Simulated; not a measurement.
Input (CCSD(T)/aug-cc-pV(D+d)Z): A basis named .json is the Basis Set Exchange file of that set.

Input:
```yaml
crystal:
  periodic: [false, false, false]
  atoms:
    - {symbol: C, position_ang: [-1.04781679, 0.10932284, -0.37262433]}
    - {symbol: Si, position_ang: [0.55917462, -0.05617424, 0.25288161]}
    - {symbol: H, position_ang: [-1.75364330, -0.72226473, -0.31024367]}
    - {symbol: H, position_ang: [-1.53931018, 1.08500344, -0.38271922]}
    - {symbol: H, position_ang: [1.75140953, -0.23223646, -0.61163372]}
basis:
  gaussian:
    orbitals: aug-cc-pV_D+d_Z.json
total_charge: 1
magnetization: {spin_polarized: false}
correlation: {method: ccsd_t, electrons: outside_noble_gas}
output: {forces: true}
```

Output:

```
WARN dft: RAYON_NUM_THREADS=1 ignored (pool sized by the plan → 1); use --threads N
Functional definition: HF
integrals: 0.08 GiB planned
837 factors; integrals over basis functions are off by at most 7.9e-4 eV
mean field: 0.17 GiB planned
mean field evaluation 1: about -8919.8587 eV, gradient 5.5e1 eV
mean field evaluation 2: about -8919.8589 eV, gradient 5.5e1 eV
mean field evaluation 4: about -8929.4156 eV, gradient 4.7e0 eV
mean field evaluation 8: about -8929.6921 eV, gradient 9.6e-2 eV
mean field evaluation 16: about -8929.4157 eV, gradient 4.7e0 eV
mean field evaluation 32: about -8929.6922 eV, gradient 1.8e-6 eV
mean field -8929.69224301 eV, -328.1601371679 hartree, gradient 1.8e-6 eV, S^2 0.000000; 2 other end points of the search recorded, 0 dependent functions left out; unrestricted orbitals would lower it
6 core orbitals not correlated
reference -8929.69224301 eV, -328.1601371679 hartree; 5, 5 occupied and 71, 71 virtual orbitals, 837 factors
densities: 0.30 GiB planned
second order -5.85726051 eV of doubles, -0.00000000 eV of singles
coupled cluster: 0.23 GiB planned
cycle   1  -6.43081596 eV  change   -5.7e-1 eV  update   1.0e-1
cycle   2  -6.75622705 eV  change   -3.3e-1 eV  update   4.2e-2
cycle   3  -6.87843299 eV  change   -1.2e-1 eV  update   2.8e-2
cycle   4  -6.87313575 eV  change    5.3e-3 eV  update   9.2e-3
cycle   5  -6.87391112 eV  change   -7.8e-4 eV  update   3.4e-3
cycle   6  -6.87338004 eV  change    5.3e-4 eV  update   1.3e-3
cycle   7  -6.87331886 eV  change    6.1e-5 eV  update   4.3e-4
cycle   8  -6.87346896 eV  change   -1.5e-4 eV  update   1.8e-4
cycle   9  -6.87342245 eV  change    4.7e-5 eV  update   7.7e-5
cycle  10  -6.87340774 eV  change    1.5e-5 eV  update   2.8e-5
cycle  11  -6.87341724 eV  change   -9.5e-6 eV  update   8.9e-6
cycle  12  -6.87341416 eV  change    3.1e-6 eV  update   3.1e-6
coupled cluster: 0.23 GiB planned
perturbative correction -0.33078670 eV, -0.0121561869 hartree
the calculation of the forces begins
Total energy: -8936.89644387 eV, -328.4248866661 hartree
Atom 0 at    -1.047817     0.109323    -0.372624 Å, force    -0.275678     0.021192    -0.286815 eV/Å
Atom 1 at     0.559175    -0.056174     0.252882 Å, force     0.647668    -0.067220     0.239144 eV/Å
Atom 2 at    -1.753643    -0.722265    -0.310244 Å, force    -0.301824    -0.395476     0.040190 eV/Å
Atom 3 at    -1.539310     1.085003    -0.382719 Å, force    -0.200733     0.456929     0.006006 eV/Å
Atom 4 at     1.751410    -0.232236    -0.611634 Å, force     0.130568    -0.015426     0.001475 eV/Å
Dipole moment:     0.159651    -0.017194     0.043380 e Å
```
